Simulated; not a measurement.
Reactions of C2H7BS2 (`CCB(S)S`).

Gas-phase electronic energies from the program, PBE0-D4/def2-TZVP geometries. CCSD(T)/CBS is the MP2 limit (def2-TZVPP, def2-QZVPP) plus CCSD(T) − MP2 in def2-TZVPP, frozen cores. This one scheme is used for every species. Functionals use def2-TZVPP. B3LYP here is the variant with VWN-RPA as its local correlation; programs differ in this. def2 core potentials past Kr. For Br, Ge, In, Se outer-core shells are correlated without core-valence functions, which leaves a few kJ/mol of doubt a bond. Scalar relativity is left out up to krypton. One conformer a species, not always the lowest.

```json
{"reaction": "`CCB(S)S` + `C[O][GeH]([Cl])[O]C` → `CCB(S)Cl` + `C[O][GeH]([SH])[O]C`", "MP2/CBS(def2) (kJ/mol)": "16", "B3LYP-D4 (kJ/mol)": "17", "CCSD/CBS(def2) (kJ/mol)": "16", "HF/CBS(def2) (kJ/mol)": "23"}
{"reaction": "`CCB(S)S` + NH₃ → `NB(S)S` + `CC`", "MP2/CBS(def2) (kJ/mol)": "-91", "B3LYP-D4 (kJ/mol)": "-97", "CCSD/CBS(def2) (kJ/mol)": "-94", "HF/CBS(def2) (kJ/mol)": "-111"}
{"reaction": "`CCB(S)S` + `N[SiH3]` → `SBS` + `CC[SiH2]N`", "MP2/CBS(def2) (kJ/mol)": "3", "B3LYP-D4 (kJ/mol)": "0", "CCSD/CBS(def2) (kJ/mol)": "0", "HF/CBS(def2) (kJ/mol)": "-3"}
{"reaction": "`CCB(S)S` + `[Cl][In]([Cl])[Br]` → `SB(S)Br` + `C[CH2][In]([Cl])[Cl]`", "MP2/CBS(def2) (kJ/mol)": "54", "B3LYP-D4 (kJ/mol)": "64", "CCSD/CBS(def2) (kJ/mol)": "66", "HF/CBS(def2) (kJ/mol)": "93"}
{"reaction": "`CCB(S)S` + `COB(O)OC` → `CCB(O)S` + `COB(S)OC`", "MP2/CBS(def2) (kJ/mol)": "13", "B3LYP-D4 (kJ/mol)": "11", "CCSD/CBS(def2) (kJ/mol)": "12", "HF/CBS(def2) (kJ/mol)": "12"}
{"reaction": "`CCB(S)S` + `[NH2][AlH][AlH2]` → `NB(S)S` + `C[CH2][AlH][AlH2]`", "MP2/CBS(def2) (kJ/mol)": "26", "B3LYP-D4 (kJ/mol)": "19", "CCSD/CBS(def2) (kJ/mol)": "23", "HF/CBS(def2) (kJ/mol)": "16"}
{"reaction": "`CCB(S)S` + `[NH2][Al]([F])[O][SiH3]` → `[SiH3]OB(S)S` + `C[CH2][Al]([NH2])[F]`", "MP2/CBS(def2) (kJ/mol)": "62", "B3LYP-D4 (kJ/mol)": "51", "CCSD/CBS(def2) (kJ/mol)": "60", "HF/CBS(def2) (kJ/mol)": "63"}
{"reaction": "`CCB(S)S` + `CCCCS` → `SB(S)S` + `CCCCCC`", "MP2/CBS(def2) (kJ/mol)": "-65", "B3LYP-D4 (kJ/mol)": "-61", "CCSD/CBS(def2) (kJ/mol)": "-60", "HF/CBS(def2) (kJ/mol)": "-52"}
{"reaction": "`CCB(S)S` + `S[SiH2][SeH]` → `CS[SiH2][SeH]` + `CB(S)S`", "MP2/CBS(def2) (kJ/mol)": "-3", "B3LYP-D4 (kJ/mol)": "-5", "CCSD/CBS(def2) (kJ/mol)": "0", "HF/CBS(def2) (kJ/mol)": "1"}
{"reaction": "`CCB(S)S` + `OBO` → `CCOBO` + `SBS`", "MP2/CBS(def2) (kJ/mol)": "85", "B3LYP-D4 (kJ/mol)": "69", "CCSD/CBS(def2) (kJ/mol)": "75", "HF/CBS(def2) (kJ/mol)": "55"}
```

**Question.** Give the CCSD(T)/CBS values in the same order. (An estimate is asked.)

**Answer.** The program gave: 16, -91, 1, 62, 11, 24, 58, -62, -1, 77 kJ/mol.

Largest T1 diagnostic: 0.014, for `SBS`.

Wall-clock times of runs on species here (4 to 20 atoms): PBE0-D4/def2-TZVPP single point (29 runs), 0.46 to 12 s each on 2 to 4 threads, plus one NVIDIA H100 GPU for 4 of the runs; MP2/def2-QZVPP single point (23 runs), 4.6 to 45 s each on 2 to 4 threads, plus one NVIDIA H100 GPU for 6 of the runs; PBE0-D4/def2-TZVP relaxation (29 runs), 2.4 s to 3.4 min each on 2 to 4 threads, plus one NVIDIA H100 GPU for 6 of the runs; PBE0-D4/def2-TZVP vibrational analysis (20 runs), 7.5 s to 4.7 min each on 2 to 4 threads, plus one NVIDIA H100 GPU for one of the runs. They ran on various AMD EPYC, Arm Neoverse and Intel Xeon processors (where recorded). Some hosts and some GPUs were shared, and the program was a development build.
